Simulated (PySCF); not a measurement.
C7H6FO2 (doublet state).
Atom-mapped SMILES: `[CH3:1][C:2]([F:3])[CH:4]1[C:5](=[O:6])[CH:7]=[CH:8][C:9]1=[O:10]` (hydrogens: H11, H12, H13 on C1; H14 on C4; H15 on C7; H16 on C8)

Cartesian coordinates in Å at the GFN2-xTB level; atoms count from 1:
```xyz
16
C7H6FO2 angstrom
C      2.3484   -0.2308   -0.1116
C      0.9660   -0.7018   -0.0012
F      0.5596   -1.6172   -0.8861
C     -0.0427    0.0122    0.7519
C     -0.3554    1.1413   -0.3019
O      0.4375    2.0038   -0.6188
C     -1.6870    0.8581   -0.7662
C     -2.2678   -0.1780   -0.1102
C     -1.3722   -0.7578    0.8741
O     -1.5655   -1.6701    1.6411
H      2.8441   -0.2053    0.8581
H      2.9186   -0.8401   -0.8070
H      2.3078    0.8110   -0.4754
H      0.3375    0.4241    1.6847
H     -2.1663    1.4969   -1.4882
H     -3.2704   -0.5375   -0.2548
```

The hyperfine couplings belong to this conformer and change with its torsions.

Computed with PySCF, UKS B3LYP, pcH-1 on C F H O, non-relativistic, mean-field spin-orbit, GIAO. The structure is a single GFN2-xTB conformer in the gas phase; no vibrational or solvent corrections. A GFN2-xTB geometry isn't a minimum of the functional, and hyperfine couplings can be far from their values at a DFT geometry.

Task: Count the α and β electrons and give S(S+1).

Result: 73 electrons with 2S = 1: 37 α and 36 β; S(S+1) = 0.75.

Mulliken spin populations, one withheld:

```csv
atom,bound to,population
C1,"C2, H11, H12, H13",-0.0645
C2,"C1, F3, C4",?
F3,C2,+0.0492
C4,"C2, C5, C9, H14",-0.0612
C5,"C4, O6, C7",+0.0828
O6,C5,+0.1138
C7,"C5, C8, H15",-0.0192
C8,"C7, C9, H16",+0.0747
C9,"C8, O10, C4",+0.0032
O10,C9,+0.0329
H11,C1,+0.0235
H12,C1,+0.0011
H13,C1,+0.0478
H14,C4,+0.0202
H15,C7,+0.0053
H16,C8,-0.0033
```

Task: Complete the table.

Result: The populations add up to Nα − Nβ = 1, and the others sum to 0.3063, so C2 holds +0.694.

Task: Sum the populations by element and by sign.

Result: Carbon +0.71, oxygen +0.15, hydrogen +0.09, fluorine +0.05. The positive populations sum to 1.15, the negative ones to -0.15.

Task: The run gives ⟨S²⟩ = 0.7680. What does that say of the overlap of α and β orbitals, and of the weight of higher spin?

Result: Σ|⟨iα|jβ⟩|² over occupied orbitals = Nβ − [⟨S²⟩ − S(S+1)] = 36 − 0.0180 = 35.9820. If the quartet state (S + 1) were the only admixture, its weight would be 0.0180/(2S + 2) = 0.60 %. For Kohn–Sham this describes the determinant of the orbitals, not the true wave function.

Task: What Fermi-contact NMR shifts do the couplings of C1, C4, C5/C9, C7/C8, H11/H12/H13, H14, H15/H16 imply at 250 K (Curie law, g = gₑ)?

Result: δ = a_FC·h·gₑ μB S(S+1)/(3 g_N μN kT), with k/h = 20836.6 MHz/K:

```csv
nuclei,isotope,a_FC (MHz),g_N,contact shift (ppm)
C1,13C,-24.79,1.4048,-3114
C4,13C,-27.74,1.4048,-3484
C5/C9,13C,34.98,1.4048,+4394
C7/C8,13C,5.06,1.4048,+636
H11/H12/H13,1H,53.77,5.5857,+1699
H14,1H,38.97,5.5857,+1231
H15/H16,1H,1.51,5.5857,+48
```

All at the stated temperature. Entries for several nuclei are means.

Class means assume fast exchange of nuclei equivalent by connectivity; if that motion is slow, each nucleus keeps its own coupling. The three 1H nuclei of mean +53.8 MHz run from 3.0 to 97.9 MHz in the frozen geometry. The 13C value of +35.0 MHz is a mean of couplings from 6.6 to 63.3 MHz in this one geometry, not an average over conformers. The 1H value of +1.5 MHz is a mean of couplings from -4.8 to 7.8 MHz in this one geometry, not an average over conformers.

β density exceeds α density at some nuclei, such as C4 (-0.0247) and C1 (-0.0221), spin density in bohr⁻³. In a single determinant that takes different orbitals for the two spins, that is spin polarisation.

Time: 1.7 min wall (grids of density and orbitals included); peak memory 1.1 GiB. Hardware: Arm Neoverse V2, one thread (shared host).
